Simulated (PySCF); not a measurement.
Molecule: SMILES C1C2([C@@H](S(=O)(=O)O)C2)C1, C$_{5}$H$_{8}$O$_{3}$S.

Geometry (Å), atoms numbered from 1 in this order:
```xyz
17

O     1.889   -0.024    1.631
S     1.743    0.617    0.359
O     1.656    2.038    0.308
O     3.008    0.150   -0.543
C     0.400   -0.101   -0.564
C    -0.087   -1.427   -0.042
C    -0.853   -0.190    0.207
C    -1.415    0.541    1.362
C    -2.232    0.335    0.105
H     3.595   -0.397   -0.018
H     0.441    0.146   -1.611
H     0.473   -1.846    0.783
H    -0.459   -2.152   -0.753
H    -1.679   -0.022    2.244
H    -1.027    1.526    1.569
H    -2.411    1.187   -0.534
H    -3.049   -0.370    0.136
```

Frames of a GFN2-xTB Langevin trajectory at 200 K; GIAO PBE0/pcSseg-1 shieldings in PySCF, gas phase, non-relativistic; equivalent atoms averaged within each frame.

Chemical shifts δ = σref − σ; H2O for ¹⁷O (σ = 336.08 ppm); ³³S (σ = 503.73 ppm) against CS2; ¹³C (σ = 186.93 ppm), ¹H (σ = 31.72 ppm) vs TMS, all at this level. The references are static minima.

Task: How do the shifts (ppm) fluctuate along the trajectory?

Result: 
```csv
time (fs),O3,O1,O4,S2,C5,C7,C9,C6,C8,H10
250,260.1,223.8,218.4,330,49.4,19.4,14.7,14.0,11.4,4.64
425,250.1,245.9,216.1,334,47.4,23.0,10.8,22.8,11.0,3.76
625,230.5,218.7,201.9,315,39.8,12.4,11.8,16.3,13.0,5.08
800,252.5,219.3,210.1,338,43.6,18.3,10.3,16.9,9.6,3.99
1000,251.5,222.1,198.7,328,42.1,14.3,10.1,14.3,14.9,5.25
mean of frames,248.9,226.0,209.0,329,44.4,17.5,11.5,16.9,12.0,4.54
standard deviation,11.0,11.3,8.6,9,3.9,4.2,1.9,3.5,2.0,0.66
```

5 frames give an uncertainty of the mean of about the standard deviation over 2.2 at best, since frames this close in time may not be independent; classical motion lacks zero-point vibration, and the reference would need the same averaging.

Timing: 5 timed runs behind this (PBE0/pcSseg-1 NMR shielding; inputs of 17 atoms) took 25 s of wall time each, on one thread of Arm Neoverse V2. The hosts were shared with other jobs, which can slow a run.
